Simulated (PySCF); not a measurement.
**SnH2Me(OiPr): computed shieldings and shifts**

SnH2Me(OiPr), C4H12OSn, point group C1.

Geometry (Å), atoms numbered from 1 in this order:
```xyz
18

Sn    0.4366    1.6884    0.5879
H     0.3594    1.6161    2.3042
H     2.0691    1.6959    0.0426
C    -0.7610    3.2598   -0.2242
H    -1.8014    3.1288    0.1038
H    -0.7226    3.2163   -1.3211
H    -0.3957    4.2393    0.1150
O    -0.4022    0.0439   -0.1717
C     0.2951   -1.1702   -0.2918
C    -0.5025   -2.0595   -1.2300
C     0.5131   -1.8276    1.0644
H     1.2943   -1.0002   -0.7518
H    -1.4965   -2.2598   -0.8003
H     0.0064   -3.0199   -1.4049
H    -0.6460   -1.5547   -2.1963
H     1.1140   -1.1842    1.7283
H    -0.4565   -2.0061    1.5557
H     1.0401   -2.7895    0.9679
```

GIAO calculations in PySCF on the PBE0-D3(BJ)/def2-SVP structure: isolated species, scalar relativity only through the core potential, equivalent atoms averaged; basis pcSseg-1 (def2-TZVP on Sn).

Task: Give the isotropic shieldings (ppm) with KT2, PBE0.

Result: 
```tsv
atoms	environment	KT2	PBE0
O8	oxygen bonded to C, Sn	241.3	266.9
C9	carbon bonded to 2 C, O, H	109.2	113.6
C10/C11	carbon bonded to C, 3 H	154.4	155.8
C4	carbon bonded to Sn, 3 H	188.3	191.0
H2/H3	hydrogen on a Sn bonded to C, O	25.43	25.74
H12	hydrogen on a carbon bonded to 2 C, O	27.06	27.47
H13/H14/H15/H16/H17/H18	hydrogen on a carbon bonded to C	30.04	30.15
H5/H6/H7	hydrogen on a carbon bonded to Sn	30.71	30.85
HOMO–LUMO gap (eV)	–	4.93	7.26
```

Task: And the chemical shifts, against references computed in the same way?

Result: 
| atoms | nucleus, reference | KT2 | PBE0 |
| --- | --- | --- | --- |
| O8 | 17O, H2O | 89.4 | 67.6 |
| C9 | 13C, TMS | 74.0 | 70.9 |
| C10/C11 | 13C, TMS | 28.8 | 28.6 |
| C4 | 13C, TMS | -5.1 | -6.5 |
| H2/H3 | 1H, TMS | 5.75 | 5.53 |
| H12 | 1H, TMS | 4.12 | 3.80 |
| H13/H14/H15/H16/H17/H18 | 1H, TMS | 1.14 | 1.12 |
| H5/H6/H7 | 1H, TMS | 0.47 | 0.42 |

Task: Which part of the shielding of O8 depends on the functional?

Result: Diamagnetic: KT2 402, PBE0 402 ppm; paramagnetic: KT2 -161, PBE0 -135 ppm. The diamagnetic part, set mainly by inner electrons, hardly moves; the paramagnetic part goes with low-lying magnetically allowed excitations and carries the spread.

Sn is described by an effective core potential, so it has no shielding of its own here; spin–orbit effects on the atoms bonded to it, which can be large, are absent, and the values of these neighbours are rough. Experimental scales use liquid or dissolved standards, which lie at an offset from isolated H2O (liquid H2O: subtract about 36 ppm).

Wall-clock times with 18 atoms in the input: PBE0/pcSseg-1 Sn:def2-TZVP NMR shielding, 96 s; KT2/pcSseg-1 Sn:def2-TZVP NMR shielding, 1.8 min. They ran on one thread of AMD EPYC. Each time covers all that its run computed. The hosts were shared, so the times are rough.
